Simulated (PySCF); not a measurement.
**`Cc1ccc2[nH]ccc2c1`, C9H9N**

Molfile (atoms numbered from 1):
```
C9H9N
     RDKit          3D

 19 20  0  0  0  0  0  0  0  0999 V2000
    2.9859   -0.3613    0.3243 C   0  0  0  0  0  0  0  0  0  0  0  0
    1.5301   -0.0928    0.0658 C   0  0  0  0  0  0  0  0  0  0  0  0
    1.1564    0.9272   -0.8409 C   0  0  0  0  0  0  0  0  0  0  0  0
   -0.1689    1.2404   -1.0985 C   0  0  0  0  0  0  0  0  0  0  0  0
   -1.1501    0.5062   -0.4262 C   0  0  0  0  0  0  0  0  0  0  0  0
   -2.5194    0.5822   -0.4766 N   0  0  0  0  0  0  0  0  0  0  0  0
   -3.0586   -0.3579    0.3666 C   0  0  0  0  0  0  0  0  0  0  0  0
   -2.0518   -1.0602    0.9782 C   0  0  0  0  0  0  0  0  0  0  0  0
   -0.8145   -0.5266    0.4882 C   0  0  0  0  0  0  0  0  0  0  0  0
    0.5404   -0.8147    0.7229 C   0  0  0  0  0  0  0  0  0  0  0  0
    3.4115    0.3783    1.0238 H   0  0  0  0  0  0  0  0  0  0  0  0
    3.1392   -1.3569    0.7655 H   0  0  0  0  0  0  0  0  0  0  0  0
    3.5777   -0.3068   -0.6024 H   0  0  0  0  0  0  0  0  0  0  0  0
    1.9429    1.4856   -1.3566 H   0  0  0  0  0  0  0  0  0  0  0  0
   -0.4322    2.0308   -1.8058 H   0  0  0  0  0  0  0  0  0  0  0  0
   -3.0474    1.2270   -1.0455 H   0  0  0  0  0  0  0  0  0  0  0  0
   -4.1380   -0.4564    0.4690 H   0  0  0  0  0  0  0  0  0  0  0  0
   -2.1801   -1.8663    1.6974 H   0  0  0  0  0  0  0  0  0  0  0  0
    0.8166   -1.6092    1.4221 H   0  0  0  0  0  0  0  0  0  0  0  0
  1  2  1  0
  2  3  2  0
  3  4  1  0
  4  5  2  0
  5  6  1  0
  6  7  1  0
  7  8  2  0
  8  9  1  0
  9 10  2  0
 10  2  1  0
  9  5  1  0
  1 11  1  0
  1 12  1  0
  1 13  1  0
  3 14  1  0
  4 15  1  0
  6 16  1  0
  7 17  1  0
  8 18  1  0
 10 19  1  0
M  END
```

Method used: quadratic response CAM-B3LYP/aug-cc-pVDZ first hyperpolarisability, Taylor convention, gas phase (PySCF 2.14.0). Geometry: PBE0-D3(BJ)/def2-SVP.

(1) Give the tensor of the second harmonic β(−2ω;ω,ω) at 1907 nm in the axes of these coordinates.

## Answers

(1) In au, Taylor convention; rows are the first index (the induced dipole):
|  | xx | yy | zz | xy | xz | yz |
| --- | --- | --- | --- | --- | --- | --- |
| x | -87.2 | +8.6 | +7.5 | -18.5 | +9.2 | +22.5 |
| y | -16.2 | +36.0 | -2.5 | +9.6 | +21.5 | -1.4 |
| z | +7.3 | -1.3 | -29.6 | +21.5 | +8.4 | -2.7 |

Norm of βᵢ = ⅓ Σⱼ (βᵢⱼⱼ + βⱼᵢⱼ + βⱼⱼᵢ): 75.0 au, hyper-Rayleigh value 42.4 au.

Run time: the PySCF run behind this (19 atoms in its input) took 2.3 min on one thread of Arm Neoverse V1, with a peak memory of 1.4 GiB. The host was shared with other jobs, which can slow a run.
